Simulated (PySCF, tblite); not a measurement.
Isomers of C4H9FN2Si, one GFN2-xTB conformer each. Single-point energies are computed at PBE0/pcSseg-1 (PySCF, gas phase, no added dispersion term), electronic only.

```csv
SMILES,GFN2-xTB relative energy (kJ/mol)
CC1=NN([SiH3])C[C@H]1F,62.9
[H]/N=C\[C@@H]1C[Si@H](CF)N1,222.3
CC#CCN[Si@@H](N)F,0.0
```

Conformers: `[H]/[N:1]=[CH:2]\[C@@H:3]1[CH2:4][Si@H:5]([CH2:6][F:7])[NH:8]1` with N1–C2–C3–C4 98°, C4–Si5–C6–F7 105°, C2–C3–C4–Si5 -126°, C3–C4–Si5–C6 114°, C4–Si5–N8–C3 -7°, C2–C3–N8–Si5 126°; `[CH3:1][C:2]#[C:3][CH2:4][NH:5][Si@@H:6]([NH2:7])[F:8]` with C3–C4–N5–Si6 156°, C4–N5–Si6–N7 -171°, N5–Si6–N7–H 180° and 42°.

Question: What does PBE0/pcSseg-1 give for the same structures?

Answer: 
```
                      SMILES  PBE0/pcSseg-1 E (Eh)  PBE0/pcSseg-1 (kJ/mol)  GFN2-xTB (kJ/mol)  point group
           CC#CCN[Si@@H](N)F            -656.15270                     0.0                0.0           C1
[H]/N=C\[C@@H]1C[Si@H](CF)N1            -656.07118                   214.0              222.3           C1
      CC1=NN([SiH3])C[C@H]1F            -656.07050                   215.8               62.9           C1
```

Both levels put the same isomer lowest; measured from each level's own lowest isomer, the values differ by up to 152.9 kJ/mol (CC1=NN([SiH3])C[C@H]1F: 62.9 against 215.8). As drawn, the lowest has a C≡C bond, an N–H bond and an Si–F bond, which the highest lacks; the highest has a C=N bond and an N–N linkage, which the lowest lacks. Neighbours about 10 kJ/mol apart or less ([H]/N=C\[C@@H]1C[Si@H](CF)N1 and CC1=NN([SiH3])C[C@H]1F) can change places with a better method, another conformer or zero-point energy.

Question: Which frontier levels, dipoles and rotational constants go with these structures?

Answer: 
```
                      SMILES  HOMO (eV, PBE0/pcSseg-1)  LUMO (eV)  dipole (D)       A, B, C (MHz)
           CC#CCN[Si@@H](N)F                     -6.96       1.11        2.00  4122, 617.6, 582.8
[H]/N=C\[C@@H]1C[Si@H](CF)N1                     -7.18      -0.30        2.16  3520, 915.7, 842.5
      CC1=NN([SiH3])C[C@H]1F                     -6.20       0.03        1.57   3155, 1124, 891.7
```

Question: What happens when harmonic zero-point energies from GFN2-xTB frequencies are added?

Answer: 
```tsv
SMILES	ZPE (kJ/mol)	electronic (kJ/mol)	with ZPE (kJ/mol)
CC#CCN[Si@@H](N)F	332.5	0.0	0.0
[H]/N=C\[C@@H]1C[Si@H](CF)N1	337.2	214.0	218.7
CC1=NN([SiH3])C[C@H]1F	325.7	215.8	208.9
```

The zero-point energies span 11.5 kJ/mol. The lowest isomer stays, but the order above it changes.

Wall-clock times with 17 atoms in the input, where recorded: PBE0/pcSseg-1 NMR shielding in PySCF (3 runs), 68 s to 1.7 min each. They ran on one thread of Arm Neoverse N1 or Intel Xeon at 2.5 GHz (where recorded). Each time covers all that its run computed. Some hosts were shared with other jobs, which can slow a run.
